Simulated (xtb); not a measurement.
The xtb input:
```
$ xtb mol.xyz --gfn 2 --chrg 1 --opt vtight --json

# file mol.xyz
5

Sb    -0.06155606     0.06790412     0.02605036
Cl     1.82879691    -0.62532622    -1.18726718
Cl     0.61707883     0.46677076     2.13750291
Cl    -0.91755041     1.83772917    -0.96740281
Cl    -1.54339187    -1.72967611     0.02932365
```

Task: What does this run give for the HOMO-LUMO gap, total energy at the end of the optimisation?

Result: 
```
Property                                           Value
-------------------------------------------  -----------
HOMO-LUMO gap                                    3.82 eV
total energy at the end of the optimisation  -20.0732 Eh
```
